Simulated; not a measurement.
Correlation energies from several functionals, in hartree. Species: Ac3+ [Rn]; Xe39+ [Ne] 3s2 3p3; Bi [Hg] 6p3. All-electron calculation, non-relativistic Kohn-Sham, exchange-only LDA, spin-polarised, spherical densities, point nucleus. Program: a radial shooting solver on a logarithmic mesh with Libxc functionals. Every spin shell is full or empty, so the densities are truly spherical. Functionals are evaluated on that one density, not self-consistently.

functional,Ac3+,Xe39+,Bi
PW92,-9.1849,-1.7908,-8.6243
PZ,-9.1961,-1.7852,-8.6306
Wigner,-4.6731,-0.75533,-4.4144
Chachiyo,-9.0893,-1.7674,-8.5299
PBE,-5.4232,-0.65243,-5.0872
PBEsol,-6.0635,-0.78204,-5.6936
LYP,-4.7391,-0.75622,-4.4749
P86,-6.0948,-0.99325,-5.7179
AM05,-8.6705,-1.6312,-8.1329
OP (B88),-4.6586,-0.72456,-4.3836
TPSS,-5.4207,-0.65956,-5.0824
revTPSS,-5.4635,-0.66758,-5.1261
SCAN,-5.4479,-0.67631,-5.1217
B95,-6.7817,-1.0229,-6.3057
Tao-Mo,-5.3068,-0.61009,-4.9721

Run times: 3 timed runs behind this needed 0.15 to 0.44 s of wall time each, on one thread (processor not recorded).
